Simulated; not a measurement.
All-electron atom: Sm II in [Kr] 4d10 4f8 5s2 5p4 6s1 (not the ground configuration).

All-electron calculation, scalar-relativistic Kohn-Sham, r2SCAN, spin-polarised, spherical densities, finite nucleus; open shells are filled with parallel spins first (spin-orbit coupling, left out, can overturn this in heavy ions); meta-GGA in the generalised Kohn-Sham scheme; Fermi nuclear charge, rms radius 5.0819 fm. Program: a radial shooting solver on a logarithmic mesh with Libxc functionals.

Energy parts (hartree):
total: -10426.1231
kinetic: 11144.0233
electron-nucleus: -25376.2230
Hartree: 4042.2789
exchange-correlation: -236.2023

Orbitals (lengths in bohr, moments of r in powers of bohr):
1s up: occ. 1; eigenvalue (hartree) -1717.972; <r^4> 1.319e-06; <1/r> 68.81
1s down: occ. 1; eigenvalue (hartree) -1717.964; <r^4> 1.319e-06; <1/r> 68.81
2s up: occ. 1; eigenvalue (hartree) -281.5415; <r^4> 0.0002121; <1/r> 15.95
2s down: occ. 1; eigenvalue (hartree) -281.5411; <r^4> 0.0002121; <1/r> 15.95
2p up: occ. 3; eigenvalue (hartree) -251.0401; <r^4> 0.0001575; <1/r> 14.95
2p down: occ. 3; eigenvalue (hartree) -251.0359; <r^4> 0.0001575; <1/r> 14.95
3s up: occ. 1; eigenvalue (hartree) -61.99234; <r^4> 0.008294; <1/r> 5.844
3s down: occ. 1; eigenvalue (hartree) -61.91198; <r^4> 0.008264; <1/r> 5.849
3p up: occ. 3; eigenvalue (hartree) -52.40433; <r^4> 0.008699; <1/r> 5.502
3p down: occ. 3; eigenvalue (hartree) -52.32257; <r^4> 0.008660; <1/r> 5.507
3d up: occ. 5; eigenvalue (hartree) -39.42191; <r^4> 0.007054; <1/r> 5.213
3d down: occ. 5; eigenvalue (hartree) -39.35683; <r^4> 0.007007; <1/r> 5.218
4s up: occ. 1; eigenvalue (hartree) -12.56308; <r^4> 0.2115; <1/r> 2.434
4s down: occ. 1; eigenvalue (hartree) -12.34949; <r^4> 0.2107; <1/r> 2.434
4p up: occ. 3; eigenvalue (hartree) -9.40737; <r^4> 0.2795; <1/r> 2.239
4p down: occ. 3; eigenvalue (hartree) -9.19104; <r^4> 0.2777; <1/r> 2.239
4d up: occ. 5; eigenvalue (hartree) -4.96737; <r^4> 0.4665; <1/r> 1.957
4d down: occ. 5; eigenvalue (hartree) -4.74300; <r^4> 0.4624; <1/r> 1.960
4f up: occ. 7; eigenvalue (hartree) -0.28622; <r^4> 10.24; <1/r> 1.286
4f down: occ. 1; eigenvalue (hartree) -0.07519; <r^4> 609.5; <1/r> 1.058
5s up: occ. 1; eigenvalue (hartree) -1.92996; <r^4> 7.598; <1/r> 0.9285
5s down: occ. 1; eigenvalue (hartree) -1.70203; <r^4> 8.393; <1/r> 0.9070
5p up: occ. 3; eigenvalue (hartree) -1.17882; <r^4> 15.01; <1/r> 0.7860
5p down: occ. 1; eigenvalue (hartree) -0.98704; <r^4> 17.58; <1/r> 0.7558
6s up: occ. 1; eigenvalue (hartree) -0.34940; <r^4> 390.4; <1/r> 0.3272
6s down: occ. 0; eigenvalue (hartree) -0.27402; <r^4> 575.5; <1/r> 0.2994

The highest occupied level is 4f down at -2.046 eV. The configuration is held as typed, so some empty levels lie below it. The density falls to 0.001 e/bohr^3 at r = 4.68 bohr.

Time and hardware: the run behind this took 0.39 s of wall time on one thread of Arm Neoverse V2. The host was shared with other jobs, which can slow a run.
